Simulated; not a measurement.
The palladium ion Pd+, configuration [Kr] 4d7 5d2 (not the ground configuration). Calculated with a radial shooting solver on a logarithmic mesh with Libxc functionals: Dirac Kohn-Sham, LDA (Slater exchange, VWN5 correlation), spin-unpolarised, spherical densities, point nucleus; open shells fill j = l - 1/2 first.

X-ray form factor f0, the Fourier transform of the density (f0(0) = 45):

| sin(theta)/lambda (1/angstrom) | f0 (electrons) |
|---|---|
| 0.05 | 43.733 |
| 0.1 | 41.339 |
| 0.15 | 39.023 |
| 0.2 | 36.639 |
| 0.25 | 34.118 |
| 0.3 | 31.612 |
| 0.4 | 27.174 |
| 0.5 | 23.766 |
| 0.6 | 21.239 |
| 0.8 | 17.676 |
| 1 | 14.855 |
| 1.25 | 11.754 |
| 1.5 | 9.290 |
| 2 | 6.465 |

Run time: the run behind this needed 0.15 s of wall time on one thread (processor not recorded).
